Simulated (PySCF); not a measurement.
## Substituent chemical shifts

Parent skeleton `[CH3:1][CH2:2][S:3][CH:4]1[CH2:5][SiH2:6]1`; one hydrogen on atom 6 is replaced by X. Hydrogens on one atom are averaged.

Equivalent nuclei averaged, in vacuum, one computed conformer, non-relativistic Hamiltonian. Shieldings: GIAO PBE0/pcSseg-1; geometry from GFN2-xTB; PySCF 2.14.

Shifts are taken against calculated references (same method and geometry level): $^{13}$C (σ = 186.93 ppm), $^{29}$Si (σ = 349.16 ppm), $^{1}$H (σ = 31.72 ppm) vs TMS; CS2 for $^{33}$S (σ = 503.73 ppm).

Task: Give δ (ppm) for X = COOH, CH3, C2H5, COCH3, SCH3, propynyl, vinyl, cPr.

Result: 
```csv
X,SMILES,C1,C2,S3,C4,C5,Si6,H(C1),H(C2),H(C4)
COOH,CCS[C@@H]1C[Si@H]1C(=O)O,18.0,42.1,29.4,28.3,14.2,-141.8,1.38,2.36,3.34
CH3,CCS[C@@H]1C[Si@H]1C,20.4,41.8,59.9,22.7,15.3,-121.2,1.52,2.58,1.71
C2H5,CCS[C@@H]1C[Si@H]1CC,15.5,31.3,53.2,14.2,8.9,-102.7,1.34,2.40,2.35
COCH3,CCS[C@@H]1C[Si@@H]1C(C)=O,16.7,34.1,46.1,20.1,14.1,-138.0,1.43,2.64,2.46
SCH3,CCS[C@@H]1C[Si@@H]1SC,18.5,41.0,38.6,25.3,15.9,-91.5,1.33,2.30,2.67
propynyl,CC#C[Si@@H]1C[C@H]1SCC,19.9,40.7,55.2,22.2,17.5,-148.3,1.51,2.61,1.89
vinyl,C=C[Si@@H]1C[C@H]1SCC,14.3,42.6,15.0,27.7,12.4,-123.5,1.27,2.62,2.72
cPr,CCS[C@@H]1C[Si@H]1C1CC1,15.9,31.9,53.1,17.2,10.5,-95.5,1.36,2.41,2.60
```

Task: Which position responds most, and to which substituents?

Result: Si6: from -148.3 ppm with propynyl to -91.5 ppm with SCH3.

Run times: 8 timed runs behind this (PBE0/pcSseg-1 NMR shielding; inputs of 19 to 23 atoms) needed 38 to 58 s of wall time each (median 51 s), on one thread of Arm Neoverse V1. The hosts were shared, so the times are rough.
